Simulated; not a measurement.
The gradient vanishes at this geometry of PbH3.

```xyz
4

Pb     0.0000     0.0000     0.4735
H      1.6912     0.0000    -0.1578
H     -0.8456     1.4646    -0.1578
H     -0.8456    -1.4646    -0.1578
```
Charge 0, spin multiplicity 2.

Question: Minimum or saddle, according to PBE/def2-TZVP with def2 ECPs, unrestricted?

Answer: Minimum. Harmonic wavenumbers (cm⁻¹): 590, 590, 614, 1575, 1675, 1675. At this point <S²> = 0.75. Spin–orbit coupling is left out, which matters for heavy atoms.
